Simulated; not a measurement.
`BC([SiH3])Cl` + H–F → `BC(F)Cl` + SiH₄  (substitution at a C–Si bond)

Calculated with an electronic-structure code (gas phase, PBE0-D4/def2-TZVP geometries, no zero-point term in ΔE). CCSD(T)/CBS is the MP2 limit (def2-TZVPP, def2-QZVPP) plus CCSD(T) − MP2 in def2-TZVPP, frozen cores. This one scheme is used for every species. DFT in def2-TZVPP. Close contacts that the SMILES don't draw, and that count in the energies: Cl···B 2.15 Å in `BC(F)Cl`.

(1) Is it downhill or uphill in electronic energy at CCSD(T)/CBS, and by how much? (Estimate.)

(2) What do these levels give: r2SCAN-D4, B97M-V, r2SCANh-D4, BHLYP-D4, revPBE, BLYP, CAM-B3LYP, RPA@PBE/def2-TZVPP, MP2/def2-SVP, MP2/def2-TZVPP, CCSD(T)/def2-TZVPP, CCSD/CBS(def2)? (Best estimate.)

(3) What do rigid-rotor, harmonic-oscillator terms from PBE0-D4/def2-TZVP frequencies (298.15 K, 1 bar) make of the CCSD(T)/CBS value? (Estimate.)

Largest T1 diagnostic among the species: 0.012.

Answers

(1) The calculation gave: Uphill: ΔE = +87.1 kJ/mol.

(2) The calculation gave: r2SCAN-D4 62.4, B97M-V 64.6, r2SCANh-D4 66.4, BHLYP-D4 78.0, revPBE 53.6, BLYP 48.7, CAM-B3LYP 61.7, RPA@PBE/def2-TZVPP 68.0, MP2/def2-SVP 64.3, MP2/def2-TZVPP 89.4, CCSD(T)/def2-TZVPP 78.4, CCSD/CBS(def2) 89.7 kJ/mol.

(3) Computed: ΔZPE = -0.3 kJ/mol, ΔH = +83.7 kJ/mol, ΔS = -8 J/(mol·K), ΔG = +86.2 kJ/mol.

Leaving LDA and LC-ωPBE aside and taking each functional with its dispersion term where it has one, the values, not all of them listed here, spread over 18.8 kJ/mol, from PBE-D4 to PBE-QIDH. From r2SCAN to r2SCAN0 (25 % exact exchange), in def2-TZVPP and without D4, ΔE moves by +9.0 kJ/mol. In def2-TZVPP, CCSD(T) changes the Hartree–Fock value by +5.2 kJ/mol (the triples alone add −2.6 kJ/mol) and MP2 changes it by +16.2 kJ/mol.

Wall times of runs on species here (2 to 10 atoms): CCSD(T)/def2-SVP single point (4 runs), 0.15 to 6 s each; r2SCAN-D4/def2-TZVPP single point (4 runs), 0.5 to 9 s each; CCSD(T)/def2-QZVPP single point (2 runs), 0.75 to 12 s each; PBE0-D4/def2-TZVP vibrational analysis (4 runs), 1.2 s to 4.4 min each. They ran on 2 threads of Arm Neoverse V1 or Intel Xeon Platinum 8259CL (where recorded). Some hosts were shared, so the times are rough. The program was a development build.
